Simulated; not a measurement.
A nudged elastic band was laid between two geometries of CH5BN2S (10 atoms, charge 0, multiplicity 1).

These are results of an electronic-structure code, RKS PBE-D4/STO-3G, not measurements.

```
movable images  : 5
climbing image  : yes
spring          : 5.0 eV/Å²
optimiser       : quadratic models (default)
start path      : through a guess of the saddle point
force threshold : 0.05 eV/Å
iteration limit : 60
end points      : relaxed
```

Image 0:

```xyz
10
Properties=species:S:1:pos:R:3
N -0.182 0.721 1.422
C 0.149 0.022 0.120
S 1.954 -0.255 -0.121
B -0.998 -0.714 -0.681
N -0.647 0.544 -1.065
H -0.265 -0.075 2.131
H 0.730 1.188 1.736
H 1.795 -1.289 -1.006
H -1.700 -1.621 -0.910
H -0.753 1.429 -1.625
```

Image 6:

```xyz
10
Properties=species:S:1:pos:R:3
N -0.032 0.621 1.285
C 0.067 -0.203 0.014
S 1.675 -1.003 -0.348
B -1.278 -0.708 -0.655
N -0.688 0.411 -1.150
H -0.195 -0.107 2.053
H 0.971 0.932 1.505
H 2.398 0.159 -0.206
H -2.192 -1.432 -0.750
H -0.641 1.278 -1.745
```

Question: What changes between the two ends?

Answer: No bond is made or broken. The dihedral N5–C2–S3–H8 goes from -67 to 88°.

Question: What energy profile does the band end with?

Answer: The run converged. The highest image is number 3 of 0 to 6, 0.088 eV above the first end and 0.108 eV above the last; the last end lies 0.020 eV below the first. A vibrational analysis at the climbing image gives one clearly imaginary mode, 218i cm⁻¹: a first-order saddle point. Limits of this set-up: minimal basis.

```json
{"image": "0", "path coordinate (Å)": "0.00", "energy (eV)": "0.000", "dihedral N5–C2–S3–H8 (°)": "-67"}
{"image": "1", "path coordinate (Å)": "0.51", "energy (eV)": "0.013", "dihedral N5–C2–S3–H8 (°)": "-43"}
{"image": "2", "path coordinate (Å)": "1.02", "energy (eV)": "0.057", "dihedral N5–C2–S3–H8 (°)": "-16"}
{"image": "3", "path coordinate (Å)": "1.53", "energy (eV)": "0.088", "dihedral N5–C2–S3–H8 (°)": "14"}
{"image": "4", "path coordinate (Å)": "2.02", "energy (eV)": "0.056", "dihedral N5–C2–S3–H8 (°)": "42"}
{"image": "5", "path coordinate (Å)": "2.52", "energy (eV)": "0.001", "dihedral N5–C2–S3–H8 (°)": "68"}
{"image": "6", "path coordinate (Å)": "3.01", "energy (eV)": "-0.020", "dihedral N5–C2–S3–H8 (°)": "88"}
```

Question: What is the geometry of the highest image?

Answer: 
```xyz
10
Properties=species:S:1:pos:R:3
N -0.119 0.777 1.359
C 0.105 -0.130 0.169
S 1.854 -0.738 0.016
B -1.137 -0.783 -0.564
N -0.556 0.325 -1.105
H -0.461 0.126 2.135
H 0.865 1.028 1.699
H 2.027 -0.233 -1.247
H -1.995 -1.568 -0.697
H -0.498 1.146 -1.762
```

Question: What are the harmonic wavenumbers there?

Answer: 218i, 166, 269, 323, 360, 414, 470, 614, 776, 834, 868, 973, 997, 1053, 1081, 1291, 1380, 1594, 1801, 2876, 3071, 3369, 3554, 3590 cm⁻¹.

The run took 2.9 min on 1 thread of Intel(R) Xeon(R) Platinum 8259CL CPU @ 2.50GHz (Skylake/Cascade Lake), on a shared host, peak memory 0.11 GiB.
